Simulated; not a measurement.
The same group exchange along the group Mg, Zn, Cd.

Computed with an electronic-structure code on PBE0-D4/def2-TZVP structures; ΔE is electronic, products minus reactants. CBS: MP2 limit from def2 TZ/QZ plus the TZ coupled-cluster correction, frozen cores. DFT in def2-TZVPP. def2 core potentials past Kr. For Cd, I, Mg outer-core shells are correlated without core-valence functions, which leaves a few kJ/mol of doubt a bond. Scalar relativity is left out up to krypton. Each species was taken in one conformer, which may not be the lowest.

```tsv
reaction	r2SCAN-D4 (eV)	revPBE-D4 (eV)
`[SiH3][O][Mg][SH]` + `CCI` → `[SiH3]CCI` + `[OH][Mg][SH]`	1.32	1.17
`[SiH3][O][Zn][SH]` + `CCI` → `[SiH3]CCI` + `[OH][Zn][SH]`	1.17	0.99
`[SiH3][O][Cd][SH]` + `CCI` → `[SiH3]CCI` + `[OH][Cd][SH]`	1.18	1.00
```

Give the CCSD(T)/CBS values in the same order. (Estimate.)

Computed: 1.35, 1.20, 1.19 eV.

Largest T1 diagnostic: 0.016, for `[OH][Zn][SH]`.

Wall-clock times of runs on species here: CCSD(T)/def2-TZVPP single point (6 runs), 8.5 s to 4 min each. They ran on 2 to 4 threads of various Arm Neoverse and Intel Xeon processors (where recorded). Some shared hosts; development build.
